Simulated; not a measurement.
Results of a calculation; reference values are marked as such.
Species: the thallium ion Tl2+. Configuration: [Xe] 4f14 5d10 6s1.

Code: a radial shooting solver on a logarithmic mesh with Libxc functionals. Model: scalar-relativistic Kohn-Sham, exchange-only LDA, spin-polarised, spherical densities, finite nucleus; open shells are filled with parallel spins first (spin-orbit coupling, left out, can overturn this in heavy ions); Fermi nuclear charge, rms radius 5.4759 fm.

Energy parts (Ry):
| part | energy |
|---|---|
| total | -40440.7295 |
| kinetic | 45522.0511 |
| electron-nucleus | -100773.1714 |
| Hartree | 15527.1030 |
| exchange | -716.7122 |

Orbitals (lengths in bohr, moments of r in powers of bohr):
| orbital | occ. | eigenvalue (Ry) | <1/r> |
|---|---|---|---|
| 1s up | 1 | -6286.193 | 99.30 |
| 1s down | 1 | -6286.191 | 99.30 |
| 2s up | 1 | -1120.392 | 23.31 |
| 2s down | 1 | -1120.392 | 23.31 |
| 2p up | 3 | -964.5945 | 20.59 |
| 2p down | 3 | -964.5939 | 20.59 |
| 3s up | 1 | -268.3007 | 8.641 |
| 3s down | 1 | -268.2998 | 8.641 |
| 3p up | 3 | -223.4369 | 7.846 |
| 3p down | 3 | -223.4360 | 7.846 |
| 3d up | 5 | -176.7591 | 7.372 |
| 3d down | 5 | -176.7583 | 7.372 |
| 4s up | 1 | -60.74186 | 3.719 |
| 4s down | 1 | -60.74040 | 3.719 |
| 4p up | 3 | -46.02478 | 3.348 |
| 4p down | 3 | -46.02309 | 3.348 |
| 4d up | 5 | -28.73708 | 3.007 |
| 4d down | 5 | -28.73517 | 3.007 |
| 4f up | 7 | -9.59332 | 2.604 |
| 4f down | 7 | -9.59127 | 2.605 |
| 5s up | 1 | -10.84027 | 1.554 |
| 5s down | 1 | -10.83684 | 1.554 |
| 5p up | 3 | -6.80769 | 1.324 |
| 5p down | 3 | -6.80051 | 1.326 |
| 5d up | 5 | -2.35210 | 0.9546 |
| 5d down | 5 | -2.32154 | 0.9639 |
| 5f up | 0 | -0.29530 | 0.1808 |
| 5f down | 0 | -0.26957 | 0.1534 |
| 6s up | 1 | -1.84193 | 0.5556 |
| 6s down | 0 | -1.75160 | 0.5602 |
| 6p up | 0 | -1.16198 | 0.4308 |
| 6p down | 0 | -1.06666 | 0.4275 |
| 6d up | 0 | -0.52914 | 0.2683 |
| 6d down | 0 | -0.47553 | 0.2463 |
| 7s up | 0 | -0.61158 | 0.2443 |
| 7s down | 0 | -0.57307 | 0.2322 |

The highest occupied level is 6s up at -25.061 eV. Spin moment in Bohr magnetons: 1. Summed over all electrons, <r^2> = 44.39 bohr^2, which gives a Langevin (diamagnetic) susceptibility term of -35.2 x 10^-6 cm^3/mol.

The calculation behind this needed 12 s (wall time) on one thread (processor not recorded).
